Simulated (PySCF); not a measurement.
# A single-point calculation

[Ra(NC)3]− (singlet). PySCF 2.14.0, RKS B3LYP, Ra CRENBL with ECP78, N def2-SVP, C def2-SVP; non-relativistic Hamiltonian with scalar-relativistic core potentials where named; density fitting; no spin-orbit coupling. Purpose: level B3LYP.

```python
mol = gto.M(atom='''
Ra    -0.00000     0.00000    -0.00000
N      2.68844    -0.00001    -0.00000
C      3.86746    -0.00001    -0.00000
N     -1.34422     2.32826    -0.00000
C     -1.93372     3.34933    -0.00000
N     -1.34423    -2.32826     0.00000
C     -1.93374    -3.34932     0.00000''',
    basis={'Ra': 'CRENBL', 'N': 'def2-SVP', 'C': 'def2-SVP'},
    ecp={'Ra': 'CRENBL'},
    charge=-1, spin=0)
mf = dft.RKS(mol, xc='B3LYP')
mf.grids.atom_grid = (75, 302)
mf = mf.density_fit()  # fitting sets: Ra AutoAux, N def2-universal-JKFIT, C def2-universal-JKFIT
mf.conv_tol = 1e-08; mf.max_cycle = 55
mf.kernel(dm0)  # dm0: converged density of the relaxed state
mf.nuc_grad_method().kernel()
```

Run from Python with OMP_NUM_THREADS=2; the lines above give its settings. Where DIIS fails, smearing, a level shift and second-order steps follow.
It took 5.5 s on 2 threads of Arm Neoverse V1, with other jobs on the host, from an already converged density.

Problem. Where do the frontier levels lie, over both spins?

Solution. HOMO -3.76 eV, LUMO 1.30 eV. 

Problem. What are the Mulliken charges and spins?

Solution. 
```csv
atom,charge (e),spin (e)
Ra1,0.968,0.000
N2,-0.372,0.000
C3,-0.284,0.000
N4,-0.372,0.000
C5,-0.284,0.000
N6,-0.372,0.000
C7,-0.284,0.000
```

Problem. What forces act on the atoms (eV/Å)?

Solution. 
```
Ra   0.00  0.00  0.00
N   -0.03  0.00  0.00
C    0.15  0.00  0.00
N    0.02 -0.02  0.00
C   -0.07  0.13  0.00
N    0.02  0.02  0.00
C   -0.07 -0.13  0.00
```
Forces carry noise of the integration grid, about 0.01 to 0.03 eV/Å.

The geometry was relaxed with PBE0 (Ra CRENBL with ECP78, N def2-SVP, C def2-SVP).
